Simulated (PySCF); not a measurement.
C₃H₆GeO, SMILES C[C]1=C[O][GeH2]1. Atoms are numbered in the order given.

```xyz
11

C     -0.5818     2.4402     0.0000
C      0.0261     1.0809     0.0000
C      1.3207     0.6471     0.0000
O      1.4545    -0.7185     0.0000
Ge    -0.4484    -0.8093     0.0000
H     -1.2219     2.6187    -0.8913
H     -1.2219     2.6187     0.8913
H      0.2072     3.2216     0.0000
H      2.2589     1.2366     0.0000
H     -0.9505    -1.5301    -1.2804
H     -0.9505    -1.5301     1.2804
```

Geometry: PBE-D3(BJ)/def2-SVP. This is a generated structure with no PubChem entry under its InChIKey; it may be hypothetical.

Calculation: PySCF with M06-2X/def2-TZVP.

Atomic charges (e):

| atom | meta-Löwdin | Mulliken |
|---|---|---|
| C1 | -0.32 | … |
| C2 | -0.31 | -0.27 |
| C3 | 0.11 | 0.18 |
| O4 | -0.60 | … |
| Ge5 | 0.82 | 0.48 |
| H6 | 0.12 | … |
| H7 | 0.12 | … |
| H8 | 0.11 | … |
| H9 | 0.12 | … |
| H10 | -0.08 | 0.00 |
| H11 | -0.08 | 0.00 |

Problem. Some entries are withheld; supply them. (The exact figures need the calculation; the answer reports its results.)

Solution. 
- C1, Mulliken: -0.48
- O4, Mulliken: -0.49
- H6, Mulliken: 0.15
- H7, Mulliken: 0.15
- H8, Mulliken: 0.14
- H9, Mulliken: 0.13
